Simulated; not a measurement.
Isoelectronic series with 3 electrons, each ion in its NIST ground configuration. All-electron calculation, scalar-relativistic Kohn-Sham, PBE, spin-polarised, spherical densities, finite nucleus; open shells are filled with parallel spins first (spin-orbit coupling, left out, can overturn this in heavy ions); Fermi nuclear charge, rms radius of each element as measured or else 0.836 A^(1/3) + 0.57 fm. Program: a radial shooting solver on a logarithmic mesh with Libxc functionals. Total energies (hartree) and mean radii <r> (bohr):

Li: configuration [He] 2s1; E (hartree) -7.46301; 2s up 3.790; 1s down 0.5815; 1s up 0.5819
O5+: configuration [He] 2s1; E (hartree) -64.21627; 2s up 0.8900; 1s down 0.1980; 1s up 0.1981
Al10+: configuration [He] 2s1; E (hartree) -177.52016; 2s up 0.5090; 1s down 0.1190; 1s up 0.1191
Ar15+: configuration [He] 2s1; E (hartree) -347.84451; 2s up 0.3560; 1s down 0.08493; 1s up 0.08495
V20+: configuration [He] 2s1; E (hartree) -575.91303; 2s up 0.2732; 1s down 0.06587; 1s up 0.06588
Ni25+: configuration [He] 2s1; E (hartree) -862.71188; 2s up 0.2211; 1s down 0.05367; 1s up 0.05368
As30+: configuration [He] 2s1; E (hartree) -1209.50977; 2s up 0.1853; 1s down 0.04518; 1s up 0.04519
Sr35+: configuration [He] 2s1; E (hartree) -1617.88973; 2s up 0.1591; 1s down 0.03891; 1s up 0.03891
Tc40+: configuration [He] 2s1; E (hartree) -2089.78004; 2s up 0.1390; 1s down 0.03408; 1s up 0.03408
Cd45+: configuration [He] 2s1; E (hartree) -2627.50612; 2s up 0.1230; 1s down 0.03023; 1s up 0.03023
I50+: configuration [He] 2s1; E (hartree) -3233.85415; 2s up 0.1101; 1s down 0.02708; 1s up 0.02708
Ce55+: configuration [He] 2s1; E (hartree) -3912.1424; 2s up 0.09927; 1s down 0.02445; 1s up 0.02445
Eu60+: configuration [He] 2s1; E (hartree) -4666.2972; 2s up 0.09011; 1s down 0.02221; 1s up 0.02221
Er65+: configuration [He] 2s1; E (hartree) -5501.0650; 2s up 0.08221; 1s down 0.02028; 1s up 0.02028
Ta70+: configuration [He] 2s1; E (hartree) -6422.0988; 2s up 0.07531; 1s down 0.01858; 1s up 0.01858
Pt75+: configuration [He] 2s1; E (hartree) -7436.2123; 2s up 0.06921; 1s down 0.01708; 1s up 0.01708
Bi80+: configuration [He] 2s1; E (hartree) -8551.6217; 2s up 0.06375; 1s down 0.01573; 1s up 0.01573
Ra85+: configuration [He] 2s1; E (hartree) -9778.1326; 2s up 0.05882; 1s down 0.01451; 1s up 0.01451

Cost: 18 timed runs behind this took 0.09 to 0.11 s of wall time each (median 0.09 s), on one thread (processor not recorded).
